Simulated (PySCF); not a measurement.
CH₈GeSSi.
Cartesian coordinates in Å at the PBE0-D3(BJ)/def2-SVP level; atoms count from 1:
```
atom  x, y, z in Å
S1     3.1303   -0.4759   -0.3223
Si2    1.2365    0.5275   -0.1106
C3    -0.2074   -0.6623   -0.0179
Ge4   -1.9670    0.2062   -0.0501
H5     3.0679   -1.0888    0.8815
H6     1.2376    1.4059    1.0993
H7     1.1437    1.3759   -1.3345
H8    -0.1343   -1.2582    0.9068
H9    -0.1487   -1.3631   -0.8668
H10   -2.0969    1.1759    1.1400
H11   -2.1314    1.0001   -1.3599
H12   -3.0802   -0.8541    0.0411
```

Level: PBE0/pcSseg-1 in PySCF, non-relativistic, on one gas-phase PBE0-D3(BJ)/def2-SVP geometry that isn't relaxed in the solvent. The solvent is an IEF-PCM continuum (Bondi radii, 1.10 Å for H, scaled by 1.2). The model holds no explicit solvent molecules, cavitation or dispersion. Spin–orbit coupling is left out although an atom past zinc is present.

```tsv
run	E − E(gas) (kcal/mol)	HOMO (eV)	HOMO–LUMO gap (eV)	dipole (D)
gas	0.00	-7.38	7.55	1.77
P	-2.63	-7.38	7.72	2.24
Q	-3.20	-7.39	7.75	2.35
```

Question: The runs were made in acetonitrile and tetrahydrofuran. Which run belongs to which solvent?

Answer: P = tetrahydrofuran, Q = acetonitrile. The dielectric constants are 7.426 (tetrahydrofuran), 35.69 (acetonitrile), and the energy falls further as ε rises. In this model the ground state sees the solvent through ε alone.

Question: How constant is the ratio of the lowering to (ε − 1)/(2ε + 1)?

Answer: 
```json
{"solvent": "tetrahydrofuran", "(ε − 1)/(2ε + 1)": "0.405", "E − E(gas) (kcal/mol)": "-2.63", "ratio (kcal/mol)": "-6.5", "polarisation term (kcal/mol)": "-3.02"}
{"solvent": "acetonitrile", "(ε − 1)/(2ε + 1)": "0.479", "E − E(gas) (kcal/mol)": "-3.20", "ratio (kcal/mol)": "-6.7", "polarisation term (kcal/mol)": "-3.79"}
```

The ratio changes by +3.0 % in size from tetrahydrofuran to acetonitrile. The polarisation term is half the interaction of the solute with the induced surface charges.

Timing: 3 timed runs behind this (PBE0/pcSseg-1 NMR shielding; inputs of 12 atoms) took 25 to 36 s of wall time each, on one thread of Arm Neoverse N1. The hosts were shared with other jobs, which can slow a run.
